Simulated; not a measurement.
Problem. Successive ionisation energies (eV) of one element, from differences of total energies of ions in their ground configurations, starting at charge 60: 4190.5, 6768.9, 6932.8, 7098.1, 7264.8, 7432.9. Calculated with a radial shooting solver on a logarithmic mesh with Libxc functionals: Dirac Kohn-Sham, PBEsol, spin-unpolarised, spherical densities, point nucleus; open shells fill j = l - 1/2 first. Which element is it?

Solution. Actinium (Z = 89). The first species listed is Ac60+ in [Ar] 3d10 4s1, the last Ac65+ in [Ar] 3d6.

Timing: 7 timed runs behind this took 0.08 to 3.5 s of wall time each (median 0.08 s), on one thread (processor not recorded).
